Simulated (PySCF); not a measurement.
## TiCp*H3: computed shieldings and shifts

TiCp*H3, C10H18Ti, point group C1.

Bonds: Ti1-C3, Ti1-C4, Ti1-C6, Ti1-C8, Ti1-C10, C2-C3, C3-C4, C3-C10, C4-C5, C4-C6, C6-C7, C6-C8, C8-C9, C8-C10, C10-C11. Ti1 carries H27, H28, H29; C2 carries H12, H13, H14; C5 carries H15, H16, H17; C7 carries H18, H19, H20; C9 carries H21, H22, H23; C11 carries H24, H25, H26.

GIAO calculations in PySCF on the PBE0-D3(BJ)/def2-SVP structure: isolated species, non-relativistic, equivalent atoms averaged; basis pcSseg-1 (pcSseg-2 on Ti).

Question: Give the isotropic shieldings (ppm) with B3LYP, PBE, PBE0.

Answer: 
| atoms | environment | B3LYP | PBE | PBE0 |
| --- | --- | --- | --- | --- |
| Ti1 | Ti bonded to 5 C, 3 H | -1508 | -1520 | -1441 |
| C3/C4/C6/C8/C10 | carbon bonded to 3 C, Ti | 44.5 | 48.5 | 51.9 |
| C2/C5/C7/C9/C11 | carbon bonded to C, 3 H | 163.9 | 164.2 | 169.3 |
| H27/H28/H29 | hydrogen on a Ti bonded to 5 C | 25.59 | 25.28 | 25.51 |
| H12/H13/H14/H15/H16/H17/H18/H19/H20/H21/H22/H23/H24/H25/H26 | hydrogen on a carbon bonded to C | 29.24 | 29.07 | 29.13 |
| HOMO–LUMO gap (eV) | – | 4.76 | 3.13 | 5.25 |

Question: And the chemical shifts, against references computed in the same way?

Answer: 
| atoms | nucleus, reference | B3LYP | PBE | PBE0 |
| --- | --- | --- | --- | --- |
| Ti1 | $^{49}$Ti, TiCl4 | 507 | 533 | 501 |
| C3/C4/C6/C8/C10 | $^{13}$C, TMS | 134.8 | 131.6 | 132.5 |
| C2/C5/C7/C9/C11 | $^{13}$C, TMS | 15.3 | 15.8 | 15.1 |
| H27/H28/H29 | $^{1}$H, TMS | 5.80 | 5.91 | 5.76 |
| H12/H13/H14/H15/H16/H17/H18/H19/H20/H21/H22/H23/H24/H25/H26 | $^{1}$H, TMS | 2.15 | 2.12 | 2.14 |

Question: Which part of the shielding of Ti1 depends on the functional?

Answer: Diamagnetic: B3LYP 1616, PBE 1615, PBE0 1616 ppm; paramagnetic: B3LYP -3123, PBE -3136, PBE0 -3057 ppm. The diamagnetic part, set mainly by inner electrons, hardly moves; the paramagnetic part goes with low-lying magnetically allowed excitations and carries the spread.

Wall-clock times with 29 atoms in the input: B3LYP/pcSseg-1 Ti:pcSseg-2 NMR shielding, 66 s; PBE/pcSseg-1 Ti:pcSseg-2 NMR shielding, 81 s; PBE0/pcSseg-1 Ti:pcSseg-2 NMR shielding, 94 s. They ran on 2 threads of Intel Xeon Platinum 8488C. Each time covers all that its run computed. The hosts were shared with other jobs.
